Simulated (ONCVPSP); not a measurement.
## Pseudopotential generation for zirconium (Zr): ONCV, LDA (Perdew-Zunger), scalar-relativistic.

Zr, optimised norm-conserving Vanderbilt (ONCV), made with ONCVPSP 4.0.1 (LDA (Perdew-Zunger), scalar-relativistic). Core [Ar] 3d10, reference 4s2 4p6 4d2 5s2. Waves: 4s+5s: rc 2.20 bohr, ncon 4, nbas 8, qcut 4.3 1/bohr, 2 projectors; 4p: rc 1.85 bohr, ncon 4, nbas 8, qcut 9.4 1/bohr, 2 projectors, debl 2 Ha; 4d: rc 2.00 bohr, ncon 4, nbas 8, qcut 4.4 1/bohr, 1 projector. Local part: polynomial inside 1.15 bohr (lpopt 1, dvloc0 2 Ha). Core correction: Teter function, fcfact 2.75, rcfact 1.2.

All-electron outer shells of the reference configuration (LDA (Perdew-Zunger), scalar-relativistic, ld1.x):

```
shell  level (eV)  outermost node (bohr)  outermost maximum (bohr)
   3d     -174.95                      –                      0.35
   4s      -54.51                   0.55                      1.08
   4p      -32.50                   0.56                      1.17
   5s       -4.60                   1.47                      3.11
   4d       -3.74                   0.58                      1.61
```

Results:

```
Cutoffs needed             : 29 Ha and 56 Ha (the cutoffs (Ha) at which the residual kinetic energy of the hardest occupied pseudo-wave falls to 1 and 0.1 mHa per electron)
Ghost test                 : no bound ghost flagged; no localised positive-energy state flagged
Configuration tests        : 1 of 4 tests not solved or not reliable
rms error of d²Exc/dni dnj : 4.54 mHa without and 1.69 mHa with the model core
```

Generation and tests took about 3.7 s on one core of a shared server CPU.
